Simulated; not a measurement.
Q: The mean radii <r> (bohr) of the occupied orbitals of an atom or ion are listed with their occupations. Method: Dirac Kohn-Sham, LDA (Slater exchange, Perdew-Wang correlation), spin-unpolarised, spherical densities, point nucleus; computed with a radial shooting solver on a logarithmic mesh with Libxc functionals.

| orbital | occ. | <r> |
|---|---|---|
| 1s1/2 | 2 | 0.01480 |
| 2s1/2 | 2 | 0.06148 |
| 2p1/2 | 2 | 0.05012 |
| 2p3/2 | 4 | 0.05968 |
| 3s1/2 | 2 | 0.1599 |
| 3p1/2 | 2 | 0.1507 |
| 3p3/2 | 4 | 0.1680 |
| 3d3/2 | 4 | 0.1453 |
| 3d5/2 | 6 | 0.1505 |
| 4s1/2 | 2 | 0.3501 |
| 4p1/2 | 2 | 0.3496 |
| 4p3/2 | 4 | 0.3853 |
| 4d3/2 | 4 | 0.3852 |
| 4d5/2 | 6 | 0.3962 |
| 4f5/2 | 6 | 0.3945 |
| 4f7/2 | 8 | 0.4002 |
| 5s1/2 | 2 | 0.7500 |
| 5p1/2 | 2 | 0.7886 |
| 5p3/2 | 4 | 0.8721 |
| 5d3/2 | 4 | 1.017 |
| 5d5/2 | 6 | 1.050 |
| 6s1/2 | 2 | 1.762 |
| 6p1/2 | 2 | 2.052 |
| 6p3/2 | 4 | 2.357 |
| 7s1/2 | 1 | 5.393 |

Name the element and its charge. Open shells, if any, fill j = l - 1/2 first.

A: Z = 87, francium, charge 0: Fr in [Rn] 7s1. The 1s radius gives Z: for a bare nucleus <r> = (2 gamma + 1)/(2Z) with gamma = sqrt(1 - (Z/c)^2), 0.01463 bohr for Z = 87, and screening makes it slightly larger (0.01480 here). The occupations add up to 87, and the charge is Z minus that.

Cost: the calculation behind this took 0.26 s of wall time on one thread (processor not recorded).
